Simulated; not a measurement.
Tc II, configuration [Kr] 4d5 5s1.

All-electron calculation, Dirac Kohn-Sham, SOGGA, spin-unpolarised, spherical densities, finite nucleus; open shells fill j = l - 1/2 first; Fermi nuclear charge, rms radius 4.4112 fm. Program: a radial shooting solver on a logarithmic mesh with Libxc functionals.

Energy parts (hartree):
| part | energy |
|---|---|
| total | -4283.36027 |
| kinetic | 4449.14433 |
| electron-nucleus | -10342.35852 |
| Hartree | 1735.53638 |
| exchange-correlation | -125.68246 |

Orbitals (lengths in bohr, moments of r in powers of bohr; r(max) is where P^2 peaks):
orbital  occ.  eigenvalue (hartree)      <r>   r(max)
1s1/2       2             -766.2919  0.03430  0.02229
2s1/2       2             -109.5366   0.1493   0.1263
2p1/2       2             -101.0472   0.1271  0.09816
2p3/2       4             -96.70557   0.1318   0.1021
3s1/2       2             -19.29265   0.4155   0.3727
3p1/2       2             -16.02944   0.4092   0.3596
3p3/2       4             -15.30321   0.4199   0.3690
3d3/2       4              -9.52409   0.3971   0.3097
3d5/2       6              -9.38446   0.4006   0.3125
4s1/2       2              -2.96266    1.058   0.9495
4p1/2       2              -2.00952    1.153    1.007
4p3/2       4              -1.90109    1.183    1.031
4d3/2       4              -0.51864    1.662    1.264
4d5/2       1              -0.50781    1.681    1.276
5s1/2       1              -0.41415    3.029    2.617
5p1/2       0              -0.25265    3.781    3.189
5p3/2       0              -0.24422    3.876    3.273

The highest occupied level is 5s1/2 at -11.269 eV. Summed over all electrons, <r^2> = 42.90 bohr^2, which gives a Langevin (diamagnetic) susceptibility term of -34 x 10^-6 cm^3/mol. For comparison, the ionisation energy in NIST's Atomic Spectra Database is 15.260 eV (semi-empirical). In exact Kohn-Sham theory the highest level is minus the ionisation energy, but local and semilocal functionals leave it too shallow, through self-interaction and a potential that decays too fast; potentials with the right tail come closer.

Beside tabulated values, note that spin-unpolarised runs miss the spin-polarisation part of the exchange energy of open shells.

The calculation behind this took 0.14 s of wall time on one thread (processor not recorded).
